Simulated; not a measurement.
Reaction (cleavage of the Si–B bond): `C=CB[SiH2][SiH3]` + `OBF` → `FBO[SiH2][SiH3]` + `BC=C`

Calculated with an electronic-structure code (gas phase, PBE0-D4/def2-TZVP geometries, no zero-point term in ΔE). CCSD(T)/CBS is the MP2 limit (def2-TZVPP, def2-QZVPP) plus CCSD(T) − MP2 in def2-TZVPP, frozen cores. This one scheme is used for every species. DFT in def2-TZVPP. B3LYP here is the variant with VWN-RPA as its local correlation; programs differ in this. Each species was taken in one conformer, which may not be the lowest.

```tsv
level	ΔE (kcal/mol)	difference from CCSD(T)/CBS
r2SCAN-D4	-18.9	1.9
PBE0-D4	-16.7	4.1
B3LYP-D4	-21.0	-0.2
ωB97X-V	-21.0	-0.2
ωB97M-V	-21.4	-0.6
B2PLYP	-21.7	-0.9
PBE	-14.8	6.0
r2SCAN	-19.0	1.8
HF/def2-TZVPP	-27.6	-6.8
MP2/def2-TZVPP	-21.3	-0.5
SCS-MP2/def2-TZVPP	-22.8	-2.0
CCSD(T)/def2-TZVPP	-20.2	0.6
HF/def2-QZVPP	-28.1	-7.3
SCS-MP2/def2-QZVPP	-23.3	-2.5
HF/CBS(def2)	-28.2	-7.4
MP2/CBS(def2)	-21.9	-1.1
CCSD(T)/CBS	-20.8	0
```

Largest T1 diagnostic among the species: 0.013.

From PBE to PBE0 (25 % exact exchange), in def2-TZVPP and without D4, ΔE moves by −2.1 kcal/mol. In def2-TZVPP, CCSD(T) changes the Hartree–Fock value by +7.4 kcal/mol (the triples alone add +1.1 kcal/mol) and MP2 changes it by +6.3 kcal/mol.

CCSD(T)/CBS has its own doubt, a few kJ/mol and more with outer-core shells, so smaller differences from it don't rank the levels.

Wall-clock times of runs on species here (5 to 14 atoms): PBE0-D4/def2-TZVPP single point (4 runs), 1.6 to 4.4 s each; CCSD(T)/def2-TZVPP single point (4 runs), 9.5 s to 16 min each. They ran on 2 to 4 threads of Arm Neoverse V1 (where recorded). Some hosts were shared, and the program was a development build.
